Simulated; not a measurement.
Born–Oppenheimer molecular dynamics of BF$_{2}$H$_{3}$O (7 atoms, charge 0, multiplicity 1). It starts at the highest image of a converged band. Of that band: Beside the main top the profile has a ripple of under 15 meV (maxima at images 1, 3), which may be a very shallow well or noise. Neighbouring images differ by up to 1.9 eV, so the band resolves the path poorly. A vibrational analysis at the climbing image gives one clearly imaginary mode, 1204i cm⁻¹: a first-order saddle point.

Method: RKS B3LYP-D4/def2-SVP.

| Property | Result |
| --- | --- |
| ensemble | NVE (velocity Verlet) |
| time step | 0.5 fs |
| steps asked | 200 |
| starting velocities drawn for | 300 K |
| seed | 9159 |

Frames 1 fs apart, positions in Å, forces in eV/Å.

Velocities at 25 fs (Å/ps):

```
B 1.26 -30.93 -12.22
F 1.44 -0.75 -1.75
O -5.88 1.98 8.97
H -24.97 44.84 -6.37
F 4.60 4.37 4.57
H -18.01 69.35 -45.06
H 8.96 117.78 -12.94
```

```xyz
7
Properties=species:S:1:pos:R:3:forces:R:3 time_fs=25 energy_less_start_eV=-1.843 T=3151
B 0.098 -0.145 0.286 0.29 0.29 -7.19
F -0.005 -0.058 1.502 -0.24 0.10 5.36
O 1.283 -0.121 -0.399 0.04 -0.21 2.08
H 1.217 -0.108 -1.342 -0.31 -0.05 -0.98
F -1.017 -0.149 -0.498 0.24 -0.21 0.72
H -0.137 2.520 -0.098 0.34 0.16 1.45
H 0.053 2.584 0.687 -0.36 -0.09 -1.44
7
Properties=species:S:1:pos:R:3:forces:R:3 time_fs=26 energy_less_start_eV=-1.893 T=3229
B 0.099 -0.176 0.271 -0.03 0.80 -5.21
F -0.004 -0.059 1.502 -0.18 -0.07 4.30
O 1.277 -0.119 -0.390 0.45 -0.30 0.34
H 1.191 -0.064 -1.351 -0.11 -0.11 0.20
F -1.012 -0.145 -0.493 -0.11 -0.37 0.37
H -0.153 2.591 -0.135 0.50 0.30 1.92
H 0.060 2.701 0.667 -0.51 -0.26 -1.92
7
Properties=species:S:1:pos:R:3:forces:R:3 time_fs=27 energy_less_start_eV=-1.940 T=3301
B 0.101 -0.206 0.251 -0.40 1.31 -2.81
F -0.002 -0.059 1.504 -0.10 -0.31 2.95
O 1.271 -0.118 -0.380 0.92 -0.27 -1.30
H 1.163 -0.020 -1.359 0.13 -0.24 1.19
F -1.008 -0.141 -0.488 -0.54 -0.51 -0.04
H -0.165 2.664 -0.154 0.50 0.37 1.76
H 0.063 2.816 0.628 -0.51 -0.35 -1.76
7
Properties=species:S:1:pos:R:3:forces:R:3 time_fs=28 energy_less_start_eV=-1.951 T=3315
B 0.102 -0.235 0.228 -0.75 1.78 -0.35
F -0.001 -0.060 1.507 -0.03 -0.61 1.62
O 1.266 -0.116 -0.371 1.44 -0.19 -2.39
H 1.137 0.021 -1.356 0.36 -0.37 1.61
F -1.003 -0.137 -0.483 -1.01 -0.61 -0.48
H -0.172 2.740 -0.157 0.25 0.23 0.83
H 0.060 2.927 0.573 -0.26 -0.24 -0.84
7
Properties=species:S:1:pos:R:3:forces:R:3 time_fs=29 energy_less_start_eV=-1.848 T=3157
B 0.102 -0.262 0.206 -1.00 2.17 1.86
F 0.000 -0.061 1.511 0.02 -0.91 0.49
O 1.262 -0.115 -0.364 1.96 -0.15 -2.82
H 1.115 0.059 -1.338 0.54 -0.41 1.40
F -0.999 -0.133 -0.479 -1.51 -0.68 -0.93
H -0.176 2.819 -0.152 -0.32 -0.28 -0.88
H 0.055 3.036 0.510 0.31 0.25 0.87
7
Properties=species:S:1:pos:R:3:forces:R:3 time_fs=30 energy_less_start_eV=-1.652 T=2858
B 0.101 -0.287 0.185 -1.09 2.46 3.68
F 0.001 -0.063 1.515 0.04 -1.19 -0.37
O 1.259 -0.113 -0.358 2.43 -0.23 -2.56
H 1.097 0.093 -1.307 0.62 -0.31 0.60
F -0.996 -0.130 -0.474 -1.99 -0.71 -1.33
H -0.184 2.895 -0.156 -0.83 -0.87 -2.11
H 0.053 3.148 0.456 0.82 0.84 2.10
7
Properties=species:S:1:pos:R:3:forces:R:3 time_fs=31 energy_less_start_eV=-1.508 T=2633
B 0.100 -0.311 0.167 -1.01 2.67 5.02
F 0.003 -0.066 1.520 0.04 -1.42 -0.99
O 1.258 -0.112 -0.354 2.77 -0.45 -1.78
H 1.085 0.124 -1.270 0.59 -0.04 -0.58
F -0.994 -0.127 -0.471 -2.39 -0.72 -1.67
H -0.199 2.963 -0.179 -0.60 -0.70 -1.38
H 0.059 3.268 0.420 0.60 0.67 1.37
7
Properties=species:S:1:pos:R:3:forces:R:3 time_fs=32 energy_less_start_eV=-1.361 T=2406
B 0.097 -0.331 0.153 -0.76 2.85 5.85
F 0.004 -0.069 1.523 0.02 -1.62 -1.39
O 1.258 -0.111 -0.350 2.91 -0.75 -0.97
H 1.079 0.154 -1.239 0.51 0.27 -1.59
F -0.994 -0.125 -0.468 -2.68 -0.72 -1.90
H -0.220 3.025 -0.214 0.10 0.14 0.24
H 0.069 3.393 0.397 -0.11 -0.17 -0.25
7
Properties=species:S:1:pos:R:3:forces:R:3 time_fs=33 energy_less_start_eV=-1.192 T=2147
B 0.094 -0.350 0.145 -0.40 3.04 6.19
F 0.005 -0.072 1.526 -0.01 -1.77 -1.63
O 1.260 -0.111 -0.348 2.73 -0.90 -0.79
H 1.078 0.188 -1.222 0.50 0.37 -1.76
F -0.994 -0.122 -0.467 -2.82 -0.72 -2.01
H -0.239 3.088 -0.247 0.63 0.87 1.25
H 0.079 3.517 0.372 -0.64 -0.89 -1.26
7
Properties=species:S:1:pos:R:3:forces:R:3 time_fs=34 energy_less_start_eV=-1.112 T=2023
B 0.091 -0.365 0.143 0.00 3.28 6.07
F 0.006 -0.077 1.528 -0.05 -1.88 -1.73
O 1.263 -0.111 -0.346 2.26 -0.75 -1.36
H 1.082 0.224 -1.222 0.59 0.12 -0.99
F -0.996 -0.121 -0.466 -2.79 -0.75 -1.99
H -0.253 3.159 -0.269 0.82 1.16 1.49
H 0.083 3.632 0.335 -0.82 -1.19 -1.50
7
Properties=species:S:1:pos:R:3:forces:R:3 time_fs=35 energy_less_start_eV=-1.144 T=2071
B 0.087 -0.378 0.145 0.36 3.56 5.60
F 0.008 -0.083 1.530 -0.08 -1.94 -1.72
O 1.268 -0.111 -0.344 1.65 -0.44 -2.13
H 1.091 0.262 -1.231 0.67 -0.34 0.11
F -0.999 -0.119 -0.466 -2.59 -0.81 -1.85
H -0.260 3.241 -0.277 0.71 1.05 1.20
H 0.080 3.737 0.284 -0.72 -1.08 -1.20
7
Properties=species:S:1:pos:R:3:forces:R:3 time_fs=36 energy_less_start_eV=-1.220 T=2186
B 0.084 -0.387 0.153 0.64 3.85 4.83
F 0.009 -0.089 1.530 -0.12 -1.97 -1.61
O 1.274 -0.112 -0.344 1.05 -0.20 -2.55
H 1.107 0.296 -1.239 0.66 -0.76 0.94
F -1.004 -0.118 -0.468 -2.23 -0.89 -1.60
H -0.259 3.333 -0.273 0.20 0.32 0.33
H 0.069 3.831 0.222 -0.21 -0.34 -0.33
```

Of the whole run (100 fs, mean temperature of the second half 2735 K): The conserved energy stayed within 0.41 meV per atom of its start (net change 0.055 meV per atom), so the integration is sound. The kinetic energy rose, since the run started high on the potential surface and went downhill. It ends in pieces (BF2HO + H2), so much of that is their flight and rotation, not heat. A run of 0.1 ps of so small a system gives no equilibrium averages. The orbitals stay closed-shell, which can raise the energy where a bond breaks towards radicals; this wasn't checked here.

Run time: 8 min on 1 thread of Intel(R) Xeon(R) Platinum 8175M CPU @ 2.50GHz (Skylake/Cascade Lake), with other jobs on the host, peak memory 0.13 GiB.
